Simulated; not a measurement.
Consider the redistribution: `C[SiH](S)CF` + `[OH][GeH]([SH])[SeH]` → `C[SiH](S)[SeH]` + `[OH][GeH]([SH])[CH2]F`.

Gas-phase electronic energies from the program, PBE0-D4/def2-TZVP geometries. CBS: MP2 limit from def2 TZ/QZ plus the TZ coupled-cluster correction, frozen cores. For Ge, Se outer-core shells are correlated without core-valence functions, which leaves a few kJ/mol of doubt a bond. Scalar relativity is left out up to krypton. One conformer a species, not always the lowest.

`C[SiH](S)CF`:

Cartesian coordinates in Å:
```
C -1.119 0.979 -0.643
Si 0.082 -0.436 -0.510
S 1.984 -0.015 -1.403
C 0.368 -0.876 1.310
F -0.853 -1.094 1.946
H -1.335 1.209 -1.688
H -0.717 1.878 -0.170
H -2.054 0.720 -0.140
H -0.400 -1.636 -1.240
H 2.181 1.119 -0.709
H 0.976 -1.780 1.410
H 0.886 -0.066 1.838
```

`[OH][GeH]([SH])[SeH]`:

Z-matrix (Å, degrees):
```
Ge
S 1 2.218
Se 1 2.348 2 105.8
O 1 1.773 2 109.4 3 123.0
H 1 1.531 2 114.8 3 -121.0
H 2 1.345 1 93.1 3 -165.9
H 3 1.469 1 91.7 2 33.2
H 4 0.961 1 112.4 2 -62.9
```

`C[SiH](S)[SeH]`:

Cartesian coordinates in Å:
```
C 0.617 0.566 0.974
Si -0.646 -0.306 -0.079
S 0.267 -1.863 -1.228
Se -1.698 1.068 -1.556
H 0.141 1.370 1.540
H 1.407 0.994 0.354
H 1.074 -0.132 1.682
H -1.759 -0.822 0.759
H 1.039 -2.302 -0.218
H -0.441 1.427 -2.227
```

`[OH][GeH]([SH])[CH2]F`:

```xyz
10

O     1.673   -0.792    0.562
Ge    0.455    0.088   -0.385
S    -0.719   -1.304   -1.651
C    -0.852    0.947    0.815
F    -1.552   -0.026    1.508
H     1.294   -1.552    1.013
H     1.270    1.094   -1.209
H     0.327   -1.595   -2.442
H    -1.564    1.556    0.251
H    -0.333    1.584    1.538
```

```csv
level,ΔE (kJ/mol)
CCSD(T)/def2-TZVPP,7.1
CCSD/CBS(def2),6.1
```

Problem. What does CCSD(T)/CBS give? (Best estimate.)

Solution. The program gave: +6.0 kJ/mol. The listed levels differ from it by 1.1, 0.1 kJ/mol.

Largest T1 diagnostic among the species: 0.012.

In def2-TZVPP, CCSD(T) changes the Hartree–Fock value by −5.1 kJ/mol (the triples alone add −0.1 kJ/mol) and MP2 changes it by −6.6 kJ/mol.

CCSD(T)/CBS has its own doubt, a few kJ/mol and more with outer-core shells, so smaller differences from it don't rank the levels.

Wall times of runs on species here (8 to 12 atoms): PBE0-D4/def2-TZVPP single point (4 runs), 3.8 to 4.4 s each; PBE0-D4/def2-TZVP relaxation (4 runs), 37 s to 5.1 min each; PBE0-D4/def2-TZVP vibrational analysis (2 runs), 2.9 to 3.5 min each; CCSD(T)/def2-TZVPP single point (4 runs), 3 to 4.3 min each. They ran on 4 threads of Arm Neoverse V1 or Arm Neoverse V2 (where recorded). Some hosts were shared, so the times are rough. The program was a development build.
